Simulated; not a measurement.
# Ligand exchange: GaH2Br + C2H6OSi → GaH2(OH) + C2H5BrSi

Species: GaH2Br `[GaH2][Br]`, singlet; C2H6OSi `C=C[SiH2]O`, singlet; GaH2(OH), singlet; C2H5BrSi `C=C[SiH2]Br`, singlet. The partners trade Br for OH: Ga–Br and Si–OH bonds give way to Ga–OH and Si–Br.

Shapes, held fixed at every level: PBE0-D4/def2-TZVP. Flexible molecules stand in one conformer, not always the lowest. Programs: an electronic-structure code. The zero-point and thermal change to 298 K, harmonic and unscaled (PBE0-D4/def2-TZVP), is -0.4 kJ/mol.

| level | kind | ΔH(298 K) (kJ/mol) | less CCSD(T)/def2-TZVPP | core time (sum over the molecules) |
| --- | --- | --- | --- | --- |
| HF/def2-TZVPP | Hartree–Fock | +84.1 | +20.9 | – |
| SPW92/def2-TZVPP | LDA | +58.6 | -4.6 | 14 s |
| PBE-D4/def2-TZVPP | GGA | +55.8 | -7.4 | 32 s |
| r2SCAN-D4/def2-TZVPP | meta-GGA | +63.4 | +0.2 | 56 s |
| B3LYP-D4/def2-TZVPP | global hybrid | +65.4 | +2.2 | 54 s |
| CCSD/def2-TZVPP | coupled cluster or CI | +66.5 | +3.3 | – |
| CCSD(T)/def2-TZVPP | coupled cluster or CI | +63.2 | 0.0 | 18 min |

The highest level, CCSD(T)/def2-TZVPP, gives ΔH(298 K) = +63.2 kJ/mol; the levels span +55.8 to +84.1. The column of differences is taken from that level and isn't an error. No measured value is set beside it here. Relativity is left out for Br, Ga. Outer-core shells of Br, Ga are correlated, in sets that cover them unevenly. Core time is wall time times threads, on shared x86 and Arm servers, and rough.

Cost: 24 timed runs behind this (inputs of 4 to 10 atoms) took 0.55 s to 4 min of wall time each (median 3.2 s), on 2 to 4 threads of Intel Xeon at 2.6 GHz (where recorded). Of these: PBE-D4/def2-TZVPP single point (4 runs), 1.1 to 5.5 s each; PBE0-D4/def2-TZVP vibrational analysis (4 runs), 30 s to 4 min each. Each time covers all that its run computed. Some hosts were shared, so the times are rough. The program was a development build.
